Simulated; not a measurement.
Cost and result for the atomization energy of C3H10SSi (`CC(C)([SiH3])S`) (15 atoms, 14 bonds).

```
atom   x (Å)   y (Å)   z (Å)
  C1  -1.212   0.698  -0.496
  C2   0.018  -0.157  -0.209
  C3   1.290   0.682  -0.272
 Si4  -0.142  -0.939   1.516
  S5   0.112  -1.562  -1.364
  H6  -1.297   1.513   0.231
  H7  -1.136   1.150  -1.491
  H8  -2.129   0.109  -0.466
  H9   2.180   0.081  -0.079
 H10   1.399   1.133  -1.264
 H11   1.255   1.497   0.459
 H12  -0.218   0.169   2.507
 H13   1.043  -1.783   1.816
 H14  -1.378  -1.758   1.603
 H15   0.213  -0.833  -2.491
```

Charge 0, multiplicity 1. The structure was optimised at the PBE0-D4/def2-TZVP level. It is one conformer, not always the lowest. Program: an electronic-structure code. All runs use 2 threads of an AMD EPYC 7R13 on a shared host and a share of an NVIDIA H100 80 GB. Times are those of one run each, without the atoms' runs, and a repeat can differ threefold. Electronic energies, without spin–orbit coupling; frozen cores. CCSD(T)/CBS adds CCSD(T) − MP2 in def2-TZVPP to the MP2 limit, and its time is that of the two runs behind it. T1 = 0.010. B3LYP takes the VWN-RPA correlation (the form of Gaussian; ORCA's B3LYP/G).

CCSD(T)/CBS is a level of theory with its own doubt, some kJ/mol a heavy atom from the limit and from the frozen cores, so smaller differences don't rank the functionals.

```tsv
level	functions	wall time	atomization (kJ/mol)	difference from CCSD(T)/CBS	per bond
B2PLYP/def2-TZVPP	317	3.7 s	5256.2	-74.6	-5.3
PBE0-D4/def2-TZVPP	317	4.2 s	5333.8	3.0	0.2
ωB97M-V/def2-TZVPP (with forces)	317	4.2 s	5345.7	14.9	1.1
PBE-D4/def2-TZVPP (with forces)	317	4.4 s	5378.5	47.7	3.4
r2SCAN-D4/def2-TZVPP (with forces)	317	4.5 s	5332.3	1.5	0.1
B3LYP-D4/def2-TZVPP (with forces)	317	4.9 s	5322.4	-8.4	-0.6
ωB97X-V/def2-TZVPP	317	5.5 s	5347.6	16.8	1.2
CCSD(T)/def2-TZVPP	317	5.5 s	5208.0	-122.8	-8.8
MP2/def2-QZVPP	611	6 s	5307.4	-23.4	-1.7
CCSD(T)/CBS(def2)	–	12 s	5330.8	0.0	0.0
```

In def2-TZVPP, CCSD(T) changes the Hartree–Fock value by +1217.7 kJ/mol (the triples alone add +64.6 kJ/mol) and MP2 changes it by +1244.9 kJ/mol; breaking electron pairs costs correlation energy, which Hartree–Fock lacks. From PBE to PBE0 (25 % exact exchange), in def2-TZVPP and without D4, the atomization energy moves by −38.9 kJ/mol: exact exchange takes away binding that semilocal exchange gives to molecules. The D4 term adds +61.3 kJ/mol with B3LYP and +32.3 kJ/mol with PBE0; it sums over pairs of atoms, weighted by their polarisabilities, and B3LYP, whose exchange is more repulsive, gets the larger term.
